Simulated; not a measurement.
Results at the PBE0-D4/def2-TZVP geometry: LUMO energy (ωB97M-V/def2-TZVPP) 0.23 eV; HOMO–LUMO gap (ωB97M-V/def2-TZVPP) 11.14 eV; size of the dipole moment (ωB97M-V/def2-TZVPP) 2.27 D.

Each molecule was computed in one conformer, which needn't be the lowest.

(1) Which molecule gave them?
A. `[NH2][Ga]([NH2])[F]`
B. `[CH3][GaH][F]`
C. `FC(F)(F)C[O][GaH2]`
D. `C[N](C)[Ga]([Cl])[Cl]`

Answers

(1) C. The others give `[NH2][Ga]([NH2])[F]`: 1.33, 11.10, 2.77; `[CH3][GaH][F]`: 0.56, 11.22, 2.64; `C[N](C)[Ga]([Cl])[Cl]`: 0.98, 10.12, 2.52.

Wall-clock times of runs on species here: PBE0-D4/def2-TZVP vibrational analysis (4 runs), 39 s to 4.6 min each. They ran on 4 threads of various AMD EPYC, Arm Neoverse and Intel Xeon processors (where recorded). Some shared hosts; development build.
